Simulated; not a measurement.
Gas-phase electronic energies from the program, PBE0-D4/def2-TZVP geometries. CBS: MP2 limit from def2 TZ/QZ plus the TZ coupled-cluster correction, frozen cores. Functionals use def2-TZVPP. Each species was taken in one conformer, which may not be the lowest.

Reaction (redistribution): `CC[SiH](O)P` + `FB(F)O[SiH3]` → `FB(F)OP` + `CC[SiH](O)[SiH3]`

**Question.** Is it downhill or uphill in electronic energy at CCSD(T)/CBS, and by how much? (An estimate is asked.)

**Answer.** The program gave: Uphill: ΔE = +1.49 eV.

**Question.** What do these levels give: PBE-D4, ωB97X-V, ωB97M-V, PBE0, MP2/def2-QZVPP, MP2/CBS(def2)? (Best estimate.)

**Answer.** Computed: PBE-D4 1.32, ωB97X-V 1.40, ωB97M-V 1.44, PBE0 1.37, MP2/def2-QZVPP 1.58, MP2/CBS(def2) 1.59 eV.

Largest T1 diagnostic among the species: 0.013.

From PBE to PBE0 (25 % exact exchange), in def2-TZVPP and without D4, ΔE moves by +0.07 eV.

Wall times of runs on species here: PBE0-D4/def2-TZVP vibrational analysis (2 runs), 67 to 85 s each. They ran on 2 threads of Arm Neoverse V2 (where recorded). Some shared hosts; development build.
